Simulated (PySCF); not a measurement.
**Electronic absorption of C3H9FN2Si2**

Compound: C₃H₉FN₂Si₂.
Atom-mapped SMILES: `[CH2:1]=[C:2]([F:3])[CH2:4][N:5]1[SiH2:6][NH:7][SiH2:8]1` (hydrogens: H9, H10 on C1; H11, H12 on C4; H13, H14 on Si6; H15 on N7; H16, H17 on Si8)

Computed with PySCF, TDDFT CAM-B3LYP/def2-SVPD, vertical, gas phase, core orbitals frozen in the response. The structure is a single GFN2-xTB conformer in the gas phase; no vibrational or solvent corrections. Torsions of this conformer, `[CH2:1]=[C:2]([F:3])[CH2:4][N:5]1[SiH2:6][NH:7][SiH2:8]1`: C1–C2–C4–N5 -100°, C2–C4–N5–Si6 -78°.

**Question.** What does the calculation give for the low-lying excited states?

**Answer.** 

```
state  E (eV)  E (hartree)       f  main configurations (H = HOMO, L = LUMO)
   S1    5.15       0.1891  0.0092                                 H→L (93%)
   S2    5.62       0.2065  0.0029                               H-1→L (93%)
   S3    6.29       0.2312   0.036                  H→L+1 (58%), H→L+2 (29%)
   S4    6.53       0.2401   0.021     H→L+2 (51%), H→L+1 (17%), H→L+4 (12%)
   S5    6.75       0.2479   0.022                  H→L+3 (49%), H→L+4 (30%)
   S6    6.83       0.2509   0.025                               H-2→L (69%)
   S7    6.97       0.2560   0.014              H-1→L+1 (56%), H-1→L+4 (20%)
   S8    7.10       0.2610  0.0065                H-1→L+3 (50%), H→L+4 (14%)
```

Triplets (Tamm–Dancoff): T1 4.46 eV, H-2→L+2 (50%), H-2→L+1 (17%), H→L+2 (12%); T2 4.94 eV, H→L (90%); T3 5.36 eV, H-1→L (89%).

The lowest singlet lies at 5.15 eV (241 nm, ultraviolet) and is weak; its leading configuration is HOMO→LUMO (93%). The strongest level in the table is S3 at 6.29 eV (197 nm, f = 0.036). Löwdin shares by element: HOMO nitrogen 63%, carbon 14% or more (atoms not listed hold the other 24%); LUMO silicon 38%, nitrogen 7% or more, hydrogen 7% or more (atoms not listed hold the other 47%). Weighted by f, the mean energy of these states is 6.51 eV. The listed states span 1.96 eV, and the widest gap between neighbours is 0.67 eV (S2 to S3). Of the 8 states listed, 5 reach f = 0.01 and none stays under 0.0005. No computed singlet lies in the visible range (380 to 750 nm); the lowest, at 241 nm, stands 1.88 eV above its violet end (3.26 eV). The window holds the lowest 8 singlets.

The TDDFT CAM-B3LYP/def2-SVPD run behind this (17 atoms in its input) needed 71 s of wall time on one thread (processor not recorded).
